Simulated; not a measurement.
**Ligand exchange: C2H8Si + SiH(NH2)2(SiH3) → C2H10Si2 + SiH2(NH2)2**

Gas-phase species: C2H8Si `CC[SiH3]`, singlet; SiH(NH2)2(SiH3), singlet; C2H10Si2 `[SiH3]CC[SiH3]`, singlet; SiH2(NH2)2, singlet. The partners trade H for SiH3: C–H and Si–SiH3 bonds give way to C–SiH3 and Si–H.

Shapes, held fixed at every level: PBE0-D4/def2-TZVP. Flexible molecules stand in one conformer, not always the lowest. Programs: an electronic-structure code. Electronic energies: no zero-point or thermal term.

(1) Estimate ΔE of this reaction.

Answers

(1) The highest level, CCSD(T)/CBS estimate, gives ΔE = 0.0 kJ/mol; the levels span -6.6 to +15.0. That is about zero within the method's error. They disagree on the sign: 6 of 7 are positive. The column of differences is taken from that level and isn't an error. No measured value is set beside it here. The CBS estimate extrapolates MP2 from def2-TZVPP and def2-QZVPP and adds CCSD(T) − MP2 in the triple-zeta set, cores frozen.

```tsv
level	kind	ΔE (kJ/mol)	less CCSD(T)/CBS estimate
PBE-D4/def2-TZVPP	GGA	+15.0	+15.0
r2SCAN-D4/def2-TZVPP	meta-GGA	+7.1	+7.1
PBE0-D4/def2-TZVPP	global hybrid	+10.8	+10.8
wB97X-V/def2-TZVPP	range-separated hybrid	+2.8	+2.8
B2PLYP/def2-TZVPP	double hybrid	+0.3	+0.3
MP2/def2-TZVPP	perturbation theory	-6.6	-6.6
CCSD(T)/CBS estimate	coupled cluster or CI	0.0	0.0
```

Timing: 31 timed runs behind this (inputs of 9 to 14 atoms) took 2.3 s to 2.3 min of wall time each (median 6 s), on 2 to 4 threads of AMD EPYC 7B13 or AMD EPYC 7R13 (where recorded), plus one NVIDIA H100 GPU for 2 of the runs. Some hosts and some GPUs were shared with other jobs. The program was a development build.
